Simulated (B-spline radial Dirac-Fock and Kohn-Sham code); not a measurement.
The computed values come from a radial B-spline solver: relaxed Dirac-Fock hole states (ΔSCF) with Breit and QED corrections and a finite nucleus. No correlation.

Q: Identify the element and charge state from the binding energies below (tabulated ground configuration; the least bound level is included).

```
level  binding energy (eV)
    K               4064.8
   L1                466.8
   L2                377.6
   L3                374.0
   M1                74.82
   M2                50.16
   M3                49.78
```

A: Ca²⁺: Z = 20 with 18 electrons, [Ne] 3s2 3p6. The hydrogen-like estimate √(E/Ry) = 17.3 for the K level lies 2.7 below Z; the outermost level, at 49.78 eV, fixes the charge.

Q: Identify the element and charge state from the binding energies below (tabulated ground configuration; the least bound level is included).

```
level  binding energy (eV)
    K              26149.4
   L1               5909.2
 L2,3               5650.0
```

A: Rh³⁸⁺: Z = 45 with 7 electrons, [He] 2s2 2p3. The hydrogen-like estimate √(E/Ry) = 43.8 for the K level lies 1.2 below Z (screening lowers it, relativity raises it); the outermost level, at 5650.0 eV, fixes the charge.

Q: An atom or ion in its tabulated ground configuration has these computed binding energies (the last is its least bound level). Which is it?

```
level  binding energy (eV)
    K             156430.3
   L1              36240.3
   L2              35327.6
   L3              28838.2
   M2              13563.8
   M3              11855.7
 M4,5              11215.1
```

A: No⁸¹⁺: Z = 102 with 21 electrons, [Ar] 3d3. The hydrogen-like estimate √(E/Ry) = 107.2 for the K level lies 5.2 above Z (screening lowers it, relativity raises it); the outermost level, at 11215.1 eV, fixes the charge.
